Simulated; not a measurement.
Calculated with an electronic-structure code (gas phase, PBE0-D4/def2-TZVP geometries, no zero-point term in ΔE). CCSD(T)/CBS adds triple-zeta CCSD(T) − MP2 to the extrapolated MP2 energy (def2 sets, frozen cores). DFT in def2-TZVPP. def2 core potentials past Kr. For In outer-core shells are correlated without core-valence functions, which leaves a few kJ/mol of doubt a bond. Each species was taken in one conformer, which may not be the lowest.

`C[CH](C)[InH][CH](C)C` → `C[CH](C)[InH2]` + `C=CC`  (β-hydride elimination)

```json
{"level": "revPBE-D4", "ΔE (kJ/mol)": "98.0"}
{"level": "PBE", "ΔE (kJ/mol)": "89.6"}
```

Task: What does CCSD(T)/CBS give? (Estimate.)

Result: the program gave: +105.2 kJ/mol. The listed levels differ from it by -7.2, -15.6 kJ/mol.

Largest T1 diagnostic among the species: 0.012.

From r2SCAN to r2SCAN0 (25 % exact exchange), in def2-TZVPP and without D4, ΔE moves by +4.4 kJ/mol. In def2-TZVPP, CCSD(T) changes the Hartree–Fock value by +49.7 kJ/mol (the triples alone add +4.4 kJ/mol) and MP2 changes it by +66.1 kJ/mol.

CCSD(T)/CBS has its own doubt, a few kJ/mol and more with outer-core shells, so smaller differences from it don't rank the levels.

Wall times of runs on species here (9 to 22 atoms): revPBE-D4/def2-TZVPP single point (3 runs), 0.8 to 4.9 s each on 2 to 4 threads, plus one NVIDIA H100 GPU for one of the runs; PBE0-D4/def2-TZVP vibrational analysis (2 runs), 38 s to 10 min each on 2 threads. The processor wasn't recorded. Some GPUs were shared with other jobs. The program was a development build.
